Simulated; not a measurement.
Results of a calculation; reference values are marked as such.
Fl, 114 electrons, occupied as [Rn] 5f12.5 6d9 7s2 7p4.5 (fractional occupations, a model configuration).

Code: a radial shooting solver on a logarithmic mesh with Libxc functionals. Model: scalar-relativistic Kohn-Sham, PBE, spin-unpolarised, spherical densities, finite nucleus; Fermi nuclear charge, rms radius 6.1 fm (estimated from 0.836 A^(1/3) + 0.57 fm).

Energy parts (hartree):
part                        energy
total                  -49224.3561
kinetic                 66222.8760
electron-nucleus      -132049.7250
Hartree                 17307.3128
exchange-correlation     -704.8200

Orbitals (lengths in bohr, moments of r in powers of bohr; <r^-3> diverges for s and p1/2):
| orbital | occ. | eigenvalue (hartree) | <1/r> | <r^-3> | <r^2> |
|---|---|---|---|---|---|
| 1s | 2 | -7417.984 | 196.3 | - | 0.0001318 |
| 2s | 2 | -1524.695 | 46.33 | - | 0.001911 |
| 2p | 6 | -1130.388 | 32.17 | 126700 | 0.002035 |
| 3s | 2 | -411.2789 | 16.41 | - | 0.01249 |
| 3p | 6 | -306.3736 | 12.60 | 33620 | 0.01526 |
| 3d | 10 | -245.0640 | 11.29 | 2867 | 0.01310 |
| 4s | 2 | -119.3017 | 7.158 | - | 0.05574 |
| 4p | 6 | -85.38323 | 5.742 | 9844 | 0.07155 |
| 4d | 10 | -62.07627 | 5.124 | 793.6 | 0.07727 |
| 4f | 14 | -40.78176 | 4.757 | 186.3 | 0.06947 |
| 5s | 2 | -32.22396 | 3.401 | - | 0.2130 |
| 5p | 6 | -20.85514 | 2.758 | 2866 | 0.2882 |
| 5d | 10 | -12.27092 | 2.365 | 206.8 | 0.3658 |
| 6s | 2 | -6.63540 | 1.587 | - | 0.8438 |
| 5f | 12.5 | -4.43137 | 1.955 | 37.08 | 0.5044 |
| 6p | 6 | -3.39132 | 1.231 | 639.5 | 1.293 |
| 6d | 9 | -1.00740 | 0.9086 | 31.78 | 2.310 |
| 7s | 2 | -0.78115 | 0.6455 | - | 4.483 |
| 7p | 4.5 | -0.20618 | 0.4183 | 64.57 | 10.38 |

The highest occupied level is 7p at -5.610 eV. Summed over all electrons, <r^2> = 100.6 bohr^2, which gives a Langevin (diamagnetic) susceptibility term of -79.7 x 10^-6 cm^3/mol. The electron density at the nucleus is 4.888e+07 e/bohr^3 (large components only).

The calculation behind this took 0.24 s of wall time on one thread (processor not recorded).
